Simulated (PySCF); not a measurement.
Isomers of C5H13FOSi2, one GFN2-xTB conformer each. Single-point energies are computed at PBE0/pcSseg-1 (PySCF, gas phase, no added dispersion term), electronic only.

| SMILES | GFN2-xTB relative energy (kJ/mol) |
| --- | --- |
| C/C(=C\C[SiH3])O[SiH2]CF | 8.5 |
| CCO[Si@@H]1C[SiH2][C@H](F)C1 | 0.0 |
| CCO[SiH2]C/C([SiH3])=C/F | 25.5 |
| CO[C@@H](F)[SiH2][SiH2]C1CC1 | 210.3 |
| COC[SiH2]C/C([SiH3])=C\F | 211.4 |
| O[SiH2]/C(=C\C[SiH3])CCF | 19.4 |
| C=C(F)C[Si@](C)([SiH3])OC | 89.4 |

Conformers: `[CH3:1]/[C:2](=[CH:3]\[CH2:4][SiH3:5])[O:6][SiH2:7][CH2:8][F:9]` with C2–C3–C4–Si5 91°, C1–C2–O6–Si7 -10°, C2–O6–Si7–C8 -179°, O6–Si7–C8–F9 180°; `[CH3:1][CH2:2][O:3][Si@@H:4]1[CH2:5][SiH2:6][C@H:7]([F:8])[CH2:9]1` with C1–C2–O3–Si4 169°, C2–O3–Si4–C5 -71°, O3–Si4–C5–Si6 -129°, Si4–C5–Si6–C7 -6°, C5–Si6–C7–F8 155°, Si6–C7–C9–Si4 -45°; `[CH3:1][CH2:2][O:3][SiH2:4][CH2:5]/[C:6]([SiH3:7])=[CH:8]/[F:9]` with C1–C2–O3–Si4 -176°, C2–O3–Si4–C5 -178°, O3–Si4–C5–C6 59°, Si4–C5–C6–Si7 81°; `[CH3:1][O:2][C@@H:3]([F:4])[SiH2:5][SiH2:6][CH:7]1[CH2:8][CH2:9]1` with C1–O2–C3–F4 67°, O2–C3–Si5–Si6 -49°, C3–Si5–Si6–C7 -63°, Si5–Si6–C7–C8 -151°; `[CH3:1][O:2][CH2:3][SiH2:4][CH2:5]/[C:6]([SiH3:7])=[CH:8]\[F:9]` with C1–O2–C3–Si4 177°, O2–C3–Si4–C5 53°, C3–Si4–C5–C6 -178°, Si4–C5–C6–Si7 96°; `[OH:1][SiH2:2]/[C:3](=[CH:4]\[CH2:5][SiH3:6])[CH2:7][CH2:8][F:9]` with H–O1–Si2–C3 51°, O1–Si2–C3–C4 93°, C3–C4–C5–Si6 97°, Si2–C3–C7–C8 88°, C3–C7–C8–F9 -67°; `[CH2:1]=[C:2]([F:3])[CH2:4][Si@:5]([CH3:6])([SiH3:7])[O:8][CH3:9]` with C1–C2–C4–Si5 99°, C2–C4–Si5–C6 70°, C4–Si5–O8–C9 179°.

Task: What does PBE0/pcSseg-1 give for the same structures?

Result: 
```json
{"SMILES": "CCO[Si@@H]1C[SiH2][C@H](F)C1", "PBE0/pcSseg-1 E (Eh)": "-951.73137", "PBE0/pcSseg-1 (kJ/mol)": "0.0", "GFN2-xTB (kJ/mol)": "0.0", "point group": "C1"}
{"SMILES": "C=C(F)C[Si@](C)([SiH3])OC", "PBE0/pcSseg-1 E (Eh)": "-951.70239", "PBE0/pcSseg-1 (kJ/mol)": "76.1", "GFN2-xTB (kJ/mol)": "89.4", "point group": "C1"}
{"SMILES": "O[SiH2]/C(=C\\C[SiH3])CCF", "PBE0/pcSseg-1 E (Eh)": "-951.69682", "PBE0/pcSseg-1 (kJ/mol)": "90.7", "GFN2-xTB (kJ/mol)": "19.4", "point group": "C1"}
{"SMILES": "CCO[SiH2]C/C([SiH3])=C/F", "PBE0/pcSseg-1 E (Eh)": "-951.68300", "PBE0/pcSseg-1 (kJ/mol)": "127.0", "GFN2-xTB (kJ/mol)": "25.5", "point group": "C1"}
{"SMILES": "C/C(=C\\C[SiH3])O[SiH2]CF", "PBE0/pcSseg-1 E (Eh)": "-951.67525", "PBE0/pcSseg-1 (kJ/mol)": "147.3", "GFN2-xTB (kJ/mol)": "8.5", "point group": "C1"}
{"SMILES": "CO[C@@H](F)[SiH2][SiH2]C1CC1", "PBE0/pcSseg-1 E (Eh)": "-951.63833", "PBE0/pcSseg-1 (kJ/mol)": "244.3", "GFN2-xTB (kJ/mol)": "210.3", "point group": "C1"}
{"SMILES": "COC[SiH2]C/C([SiH3])=C\\F", "PBE0/pcSseg-1 E (Eh)": "-951.63517", "PBE0/pcSseg-1 (kJ/mol)": "252.6", "GFN2-xTB (kJ/mol)": "211.4", "point group": "C1"}
```

Both levels put the same isomer lowest; measured from each level's own lowest isomer, the values differ by up to 138.8 kJ/mol (C/C(=C\C[SiH3])O[SiH2]CF: 8.5 against 147.3). As drawn, the lowest has an Si–O bond, which the highest lacks; the highest has a C=C bond outside aromatic rings, which the lowest lacks. Neighbours about 10 kJ/mol apart or less (CO[C@@H](F)[SiH2][SiH2]C1CC1 and COC[SiH2]C/C([SiH3])=C\F) can change places with a better method, another conformer or zero-point energy.

Task: Which frontier levels, dipoles and rotational constants go with these structures?

Result: 
| SMILES | HOMO (eV, PBE0/pcSseg-1) | LUMO (eV) | dipole (D) | A, B, C (MHz) |
| --- | --- | --- | --- | --- |
| CCO[Si@@H]1C[SiH2][C@H](F)C1 | -7.85 | 0.49 | 3.36 | 2381, 558.3, 496.4 |
| C=C(F)C[Si@](C)([SiH3])OC | -7.04 | 0.02 | 1.88 | 1494, 756.6, 647.4 |
| O[SiH2]/C(=C\C[SiH3])CCF | -7.13 | -0.66 | 3.11 | 1745, 603.6, 501.3 |
| CCO[SiH2]C/C([SiH3])=C/F | -6.88 | -0.12 | 2.28 | 1452, 655.5, 527.0 |
| C/C(=C\C[SiH3])O[SiH2]CF | -6.33 | 0.33 | 2.18 | 3048, 364.7, 350.9 |
| CO[C@@H](F)[SiH2][SiH2]C1CC1 | -7.81 | 0.17 | 1.16 | 1727, 625.8, 585.3 |
| COC[SiH2]C/C([SiH3])=C\F | -7.04 | 0.06 | 1.16 | 1646, 519.1, 434.6 |

Cost: 7 timed runs behind this (PBE0/pcSseg-1 NMR shielding; inputs of 22 atoms) took 43 s to 2 min of wall time each (median 70 s), on one thread of various AMD EPYC, Arm Neoverse and Intel Xeon processors. The hosts were shared with other jobs, which can slow a run.
